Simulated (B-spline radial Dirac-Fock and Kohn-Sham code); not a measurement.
X-ray scattering factor of Ac¹⁵⁺

System: actinium as Ac¹⁵⁺, configuration [Xe] 4f14 5d6.

The run's input, task.json:

```json
{"items": [{
  "Z": 89,
  "q": 15,
  "cfg": [[1, 0, 2], [2, 0, 2], [2, 1, 6], [3, 0, 2], [3, 1, 6], [3, 2, 10], [4, 0, 2], [4, 1, 6], [4, 2, 10], [4, 3, 14], [5, 0, 2], [5, 1, 6], [5, 2, 6]],
  "A": 227,
  "rrms": 5.6697,
  "do": ["scatter"],
  "s": [0.0, 0.05, 0.1, 0.15, 0.2, 0.25, 0.3, 0.35, 0.4, 0.45, 0.5, 0.6, 0.7, 0.8, 0.9, 1.0, 1.1, 1.2, 1.4, 1.6, 1.8, 2.0, 2.5, 3.0, 3.5, 4.0, 5.0, 6.0],
  "pz": [0, 0.1, 0.2, 0.3, 0.4, 0.5, 0.6, 0.8, 1.0, 1.2, 1.4, 1.6, 1.8, 2.0, 2.5, 3.0, 4.0, 5.0, 7.0, 10.0, 15.0, 20.0, 30.0, 40.0, 60.0, 100.0],
  "hv_scatter": [1000, 2000, 10000, 20000, 30000, 50000, 100000, 200000]
}]}
```

Run with: `python xray_run.py task.json out`

The computed values come from a radial atomic solver: Dirac-Fock densities. f₀ is the Fourier transform of the spherical electron density, S the Waller-Hartree incoherent function, and s = sin θ/λ. The electron scattering factor follows from the Mott-Bethe formula f_e = 0.023934 Å⁻¹·(Z − f₀)/s².

| s (Å⁻¹) | f₀ | S | f_e (Å) |
| --- | --- | --- | --- |
| 0 | 74.000 | 0.000 | – |
| 0.05 | 73.708 | 0.249 | 146.397 |
| 0.1 | 72.848 | 0.972 | 38.658 |
| 0.15 | 71.462 | 2.098 | 18.655 |
| 0.2 | 69.618 | 3.530 | 11.597 |
| 0.25 | 67.400 | 5.164 | 8.271 |
| 0.3 | 64.903 | 6.904 | 6.408 |
| 0.35 | 62.221 | 8.679 | 5.232 |
| 0.4 | 59.445 | 10.446 | 4.421 |
| 0.45 | 56.655 | 12.180 | 3.823 |
| 0.5 | 53.916 | 13.875 | 3.359 |
| 0.6 | 48.773 | 17.149 | 2.674 |
| 0.7 | 44.226 | 20.265 | 2.187 |
| 0.8 | 40.297 | 23.183 | 1.821 |
| 0.9 | 36.902 | 25.856 | 1.539 |
| 1 | 33.928 | 28.264 | 1.318 |
| 1.1 | 31.277 | 30.427 | 1.142 |
| 1.2 | 28.880 | 32.392 | 0.999 |
| 1.4 | 24.729 | 35.907 | 0.785 |
| 1.6 | 21.378 | 39.066 | 0.632 |
| 1.8 | 18.790 | 41.969 | 0.519 |
| 2 | 16.862 | 44.655 | 0.432 |
| 2.5 | 13.856 | 50.428 | 0.288 |
| 3 | 11.802 | 54.778 | 0.205 |
| 3.5 | 9.910 | 57.934 | 0.155 |
| 4 | 8.232 | 60.308 | 0.121 |
| 5 | 5.984 | 63.741 | 0.079 |
| 6 | 4.909 | 66.127 | 0.056 |

f₀ starts at the number of electrons, 74, and has fallen to half at s ≈ 0.90 Å⁻¹. The sum of ⟨r²⟩ over the electrons is 15.90 bohr². For an ion f_e diverges as s goes to zero, because of the net charge.
